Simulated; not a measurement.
Species: Ar IX. Configuration: [Ne] (the NIST ground configuration).

Method: scalar-relativistic Kohn-Sham, BLYP, spin-unpolarised, spherical densities, point nucleus; computed with a radial shooting solver on a logarithmic mesh with Libxc functionals.

Energy parts (hartree):
| part | energy |
|---|---|
| total | -508.20389 |
| kinetic | 511.14114 |
| electron-nucleus | -1145.07062 |
| Hartree | 152.45061 |
| exchange-correlation | -26.72503 |

Orbitals (lengths in bohr, moments of r in powers of bohr):
orbital  occ.  eigenvalue (hartree)  <1/r>      <r^4>
1s          2             -121.1774  17.70  0.0002514
2s          2             -16.94628  3.595    0.06917
2p          6             -14.53347  3.504    0.05895

The highest occupied level is 2p at -395.48 eV. Summed over all electrons, <r^2> = 1.429 bohr^2, which gives a Langevin (diamagnetic) susceptibility term of -1.13 x 10^-6 cm^3/mol. For comparison, the ionisation energy in NIST's Atomic Spectra Database is 422.6 eV (semi-empirical). In exact Kohn-Sham theory the highest level is minus the ionisation energy, but local and semilocal functionals leave it too shallow, through self-interaction and a potential that decays too fast; potentials with the right tail come closer. The density falls to 0.001 e/bohr^3 at r = 1.33 bohr.

The calculation behind this needed 0.03 s on one thread (processor not recorded).
